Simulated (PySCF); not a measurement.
A side-by-side comparison of computed properties.

First species: C₅H₉FS₂.
SMILES: `C[C@@H]1C[C@@H](F)CSS1`

Second species: C₅H₅B.
SMILES: `BC#CC#CC`

Levels: B3LYP/def2-SVPD for HOMO energy, LUMO energy, HOMO–LUMO gap and static isotropic polarisability; TDDFT B3LYP/def2-SVPD for lowest singlet excitation. Geometries: PBE0-D3(BJ)/def2-SVP. Each structure is a single optimised conformer of the isolated species, non-relativistic unless stated. Electronic properties by PySCF.

Question: Which of the two has the higher LUMO energy, and by how much?

Answer: The first: -1.08 eV against -2.72 eV, a difference of 1.64 eV.

Question: Which has the higher S1 energy?

Answer: The first: 4.10 eV against 2.86 eV, a difference of 1.24 eV.

Question: Which has the higher HOMO energy?

Answer: The first: -6.37 eV against -6.84 eV, a difference of 0.47 eV.

Question: Which has the higher static isotropic polarisability?

Answer: The first: 99.1 au against 93.2 au, a difference of 5.9 au.

Question: Which has the higher HOMO–LUMO gap?

Answer: The first: 5.29 eV against 4.12 eV, a difference of 1.17 eV.

On the first: The principal polarisabilities are 87.6, 101.9 and 107.8 au; their mean is the isotropic value. The polarisability is 14.69 Å³ as a volume (1 au = 0.148185 Å³), or 1.24 au for each of the 80 electrons.

On the second: The 10 singlets span 2.86 to 6.74 eV, and their oscillator strengths add up to 1.32. 1 of the 10 computed singlets lies in the visible range (750 to 380 nm, 1.65 to 3.26 eV), with an oscillator strength of 0.000.

Of two timed runs behind this (TDDFT B3LYP/def2-SVPD; inputs of 11 to 17 atoms), the shorter took 66 s of wall time and the longer 90 s, on one thread of Arm Neoverse N1 or Arm Neoverse V2. The hosts were shared with other jobs, which can slow a run.
